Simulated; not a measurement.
System: SiH, charge 1, singlet. The singlet (¹Σ⁺) is the ground state. SiH+ (parent SMILES [SiH], singlet).
B3LYP-D3(BJ)/def2-TZVP minimum from the program:
```xyz
2

Si     0.0000     0.0000    -0.1010
H      0.0000     0.0000     1.4139
```
Charge +1, spin multiplicity 1.

Total energies in cc-pV(Q+d)Z, 4 correlated electrons, 5 frozen orbitals. Open shells are spin-unrestricted; no spin-orbit coupling. Cores are frozen in correlated methods. No relativity. The restricted determinant of HSi+ (parent SMILES [SiH], singlet) is unstable towards broken spin symmetry in at least one set run.

```
method    program  energy (Eh)  error against FCI (mEh)
--------  -------  -----------  -----------------------
HF        unnamed   -289.16720                    97.41
MP2       unnamed   -289.24146                    23.16
CCSD      unnamed   -289.26241                     2.20
CCSD(T)   unnamed   -289.26417                     0.45
CCSDT(Q)  unnamed   -289.26460                     0.01
CCSDTQ    unnamed   -289.26461                     0.00
FCI       unnamed   -289.26461                     0.00
```

Rough core times of the program's runs on a shared machine: CCSD(T) under 20 s, CCSDT(Q) 30 s, CCSDTQ 4 min, FCI 50 s.
